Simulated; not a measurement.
Born–Oppenheimer molecular dynamics of BClH5OP (9 atoms, charge 0, multiplicity 1). It starts at the highest image of a converged band. Of that band: The profile has 2 maxima (images 4, 6) with wells between them (image 5): this band takes more than one step, which may be the mechanism or a detour left from its start path. Neighbouring images differ by up to 2.0 eV, so the band resolves the path poorly. A vibrational analysis at the climbing image gives one clearly imaginary mode, 726i cm⁻¹: a first-order saddle point.

All numbers below come from an electronic-structure code, RKS revPBE/6-31G*.

```
ensemble                      : NVE (velocity Verlet)
time step                     : 0.5 fs
steps asked                   : 200
starting velocities drawn for : 300 K
seed                          : 4647
```

Frames 1 fs apart, positions in Å.

Velocities at 35 fs (Å/ps):

```
B 2.50 17.30 -3.01
Cl -2.31 -2.32 3.41
O 3.82 0.16 -1.03
H -34.22 -1.88 -3.43
H 21.22 -12.25 -7.38
P 1.56 -4.38 -4.55
H -8.22 38.49 11.30
H -16.89 17.53 15.95
H -16.10 -13.83 51.95
```

```xyz
9
Properties=species:S:1:pos:R:3 time_fs=35 energy_less_start_eV=-0.419 T=763
B 0.333 0.516 0.047
Cl -0.597 -0.705 2.091
O 1.559 0.004 -0.006
H 1.616 -0.847 -0.485
H -0.666 0.000 -0.472
P 0.259 2.358 1.052
H 1.394 2.702 0.235
H -0.659 2.992 0.139
H -0.251 0.638 2.249
9
Properties=species:S:1:pos:R:3 time_fs=36 energy_less_start_eV=-0.502 T=856
B 0.334 0.533 0.044
Cl -0.600 -0.707 2.094
O 1.564 0.004 -0.007
H 1.582 -0.849 -0.488
H -0.642 -0.009 -0.480
P 0.260 2.354 1.047
H 1.386 2.742 0.249
H -0.676 3.009 0.156
H -0.269 0.618 2.301
9
Properties=species:S:1:pos:R:3 time_fs=37 energy_less_start_eV=-0.589 T=950
B 0.334 0.552 0.041
Cl -0.602 -0.709 2.098
O 1.569 0.004 -0.008
H 1.546 -0.850 -0.490
H -0.614 -0.013 -0.489
P 0.262 2.349 1.042
H 1.380 2.784 0.265
H -0.693 3.024 0.176
H -0.289 0.587 2.352
9
Properties=species:S:1:pos:R:3 time_fs=38 energy_less_start_eV=-0.655 T=1024
B 0.334 0.570 0.038
Cl -0.604 -0.711 2.102
O 1.575 0.004 -0.010
H 1.511 -0.850 -0.491
H -0.584 -0.010 -0.499
P 0.263 2.345 1.036
H 1.376 2.829 0.284
H -0.708 3.036 0.199
H -0.312 0.548 2.402
9
Properties=species:S:1:pos:R:3 time_fs=39 energy_less_start_eV=-0.685 T=1057
B 0.333 0.589 0.035
Cl -0.607 -0.713 2.107
O 1.580 0.004 -0.011
H 1.478 -0.849 -0.490
H -0.554 -0.003 -0.510
P 0.265 2.340 1.030
H 1.373 2.875 0.304
H -0.722 3.046 0.225
H -0.336 0.506 2.453
9
Properties=species:S:1:pos:R:3 time_fs=40 energy_less_start_eV=-0.680 T=1052
B 0.332 0.608 0.031
Cl -0.609 -0.715 2.111
O 1.586 0.004 -0.013
H 1.446 -0.846 -0.488
H -0.529 0.009 -0.525
P 0.266 2.335 1.024
H 1.372 2.923 0.326
H -0.733 3.052 0.253
H -0.358 0.467 2.507
9
Properties=species:S:1:pos:R:3 time_fs=41 energy_less_start_eV=-0.667 T=1038
B 0.332 0.627 0.028
Cl -0.612 -0.718 2.116
O 1.592 0.004 -0.015
H 1.417 -0.842 -0.484
H -0.511 0.024 -0.542
P 0.268 2.330 1.018
H 1.371 2.971 0.350
H -0.743 3.055 0.283
H -0.379 0.438 2.565
9
Properties=species:S:1:pos:R:3 time_fs=42 energy_less_start_eV=-0.667 T=1037
B 0.334 0.645 0.025
Cl -0.615 -0.721 2.120
O 1.597 0.004 -0.017
H 1.391 -0.836 -0.479
H -0.500 0.043 -0.563
P 0.269 2.325 1.011
H 1.370 3.018 0.375
H -0.752 3.056 0.315
H -0.396 0.420 2.628
9
Properties=species:S:1:pos:R:3 time_fs=43 energy_less_start_eV=-0.669 T=1039
B 0.337 0.663 0.021
Cl -0.618 -0.724 2.125
O 1.602 0.004 -0.019
H 1.370 -0.831 -0.473
H -0.498 0.064 -0.587
P 0.271 2.321 1.005
H 1.367 3.062 0.401
H -0.760 3.056 0.346
H -0.412 0.412 2.697
9
Properties=species:S:1:pos:R:3 time_fs=44 energy_less_start_eV=-0.651 T=1019
B 0.342 0.680 0.016
Cl -0.621 -0.728 2.130
O 1.606 0.005 -0.021
H 1.354 -0.826 -0.467
H -0.502 0.090 -0.611
P 0.272 2.316 0.998
H 1.361 3.103 0.430
H -0.770 3.054 0.375
H -0.426 0.408 2.768
9
Properties=species:S:1:pos:R:3 time_fs=45 energy_less_start_eV=-0.612 T=976
B 0.348 0.696 0.011
Cl -0.624 -0.732 2.135
O 1.609 0.007 -0.024
H 1.341 -0.823 -0.462
H -0.511 0.120 -0.635
P 0.274 2.312 0.992
H 1.351 3.140 0.460
H -0.781 3.052 0.403
H -0.440 0.401 2.837
9
Properties=species:S:1:pos:R:3 time_fs=46 energy_less_start_eV=-0.571 T=931
B 0.356 0.711 0.005
Cl -0.628 -0.735 2.141
O 1.611 0.009 -0.025
H 1.334 -0.822 -0.457
H -0.522 0.157 -0.656
P 0.276 2.308 0.986
H 1.339 3.171 0.490
H -0.794 3.049 0.429
H -0.455 0.386 2.900
```

Of the whole run (100 fs, mean temperature of the second half 971 K): The conserved energy stayed within 0.097 meV per atom of its start (net change 0.064 meV per atom), so the integration is sound. The kinetic energy rose, since the run started high on the potential surface and went downhill. It ends in pieces (BH4OP + ClH), so much of that is their flight and rotation, not heat. A run of 0.1 ps of so small a system gives no equilibrium averages. The orbitals stay closed-shell, which can raise the energy where a bond breaks towards radicals; this wasn't checked here.

Run time: 13 min on 1 thread of Arm Neoverse N1, on a shared host, peak memory 0.12 GiB.
